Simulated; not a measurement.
Consider the redistribution: `C=NBCCl` + `C[CH]([SiH3])[AlH][NH2]` → `C=N[BH][AlH][NH2]` + `CC([SiH3])CCl`.

Gas-phase electronic energies from the program, PBE0-D4/def2-TZVP geometries. CBS: MP2 limit from def2 TZ/QZ plus the TZ coupled-cluster correction, frozen cores. DFT in def2-TZVPP. One conformer a species, not always the lowest.

Problem. Is it downhill or uphill in electronic energy at CCSD(T)/CBS, and by how much? (Best estimate.)

Solution. Computed: Uphill: ΔE = +50.7 kJ/mol.

Problem. What do these levels give: PBE0-D4, ωB97X-V, ωB97M-V, r2SCAN, HF/def2-TZVPP, CCSD/def2-TZVPP? (Estimate.)

Solution. The program gave: PBE0-D4 45.6, ωB97X-V 52.3, ωB97M-V 57.0, r2SCAN 46.1, HF/def2-TZVPP 62.7, CCSD/def2-TZVPP 52.3 kJ/mol.

Largest T1 diagnostic among the species: 0.017.

In def2-TZVPP, CCSD(T) changes the Hartree–Fock value by −13.5 kJ/mol (the triples alone add −3.1 kJ/mol) and MP2 changes it by −7.8 kJ/mol. From PBE to PBE0 (25 % exact exchange), in def2-TZVPP and without D4, ΔE moves by +7.7 kJ/mol.

Wall times of runs on species here (10 to 15 atoms): PBE0-D4/def2-TZVPP single point (4 runs), 1.9 to 4.1 s each; CCSD(T)/def2-TZVPP single point (4 runs), 35 s to 15 min each. They ran on 4 threads of Arm Neoverse V2 or Intel Xeon 6975P-C (where recorded). Some hosts were shared, so the times are rough. The program was a development build.
